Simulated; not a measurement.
Values are calculated unless marked as measured or tabulated.
Problem. The fermium ion Fm10+, configuration [Rn] 5f4. Level of theory: non-relativistic Kohn-Sham, TPSS, spin-polarised, spherical densities, point nucleus; open shells are filled with parallel spins first (spin-orbit coupling, left out, can overturn this in heavy ions); meta-GGA in the generalised Kohn-Sham scheme; relativity is left out, which matters for an element this heavy (a radial shooting solver on a logarithmic mesh with Libxc functionals). Some entries of the table are withheld. Estimate them.

orbital,occ.,eigenvalue (hartree),r(max) (bohr),<r> (bohr)
1s down,1,-4398.925,0.01004,0.01511
1s up,1,-4398.925,0.01004,0.01511
2s up,1,-781.6561,0.05417,0.06304
2s down,1,-781.6544,0.05417,0.06304
2p up,3,-758.4285,0.04189,0.05312
2p down,3,-758.4274,0.04189,0.05312
3s up,1,-207.7029,0.1456,0.1559
3s down,1,-207.6623,0.1456,0.1559
3p up,3,-196.1705,0.1362,0.1476
3p down,3,-196.1335,0.1362,0.1476
3d up,5,-174.6969,0.1058,0.1274
3d down,5,-174.6696,0.1058,0.1274
4s up,1,-59.81637,0.3138,0.3274
4s down,1,-59.80707,0.3139,0.3273
4p up,3,-54.32754,0.3098,0.3255
4p down,3,-54.31589,0.3098,0.3254
4d up,5,-44.08164,0.2962,0.3187
4d down,5,-44.06397,0.2963,0.3186
4f up,7,-29.80293,0.2471,0.2997
4f down,7,-29.77015,0.2472,0.2997
5s up,1,-18.36896,0.6283,0.6524
5s down,1,-18.24434,0.6272,0.6515
5p up,3,-16.09238,0.6419,0.6720
5p down,3,-15.96207,0.6406,0.6711
5d up,5,-12.01819,0.6724,0.7196
5d down,5,-11.87900,0.6707,0.7191
5f up,4,-6.98326,0.7428,0.8428
6s up,1,-6.88205,(1),1.280
5f down,0,-6.84348,0.7420,0.8466
6s down,1,-6.81993,(2),1.289
6p up,3,-6.05435,1.301,(3)
6p down,3,-6.00277,1.307,(4)

Solution. 
(1) 6s up r(max) (bohr): 1.235
(2) 6s down r(max) (bohr): 1.241
(3) 6p up <r> (bohr): 1.356
(4) 6p down <r> (bohr): 1.365

Cost: the calculation behind this took 0.25 s of wall time on one thread (processor not recorded).
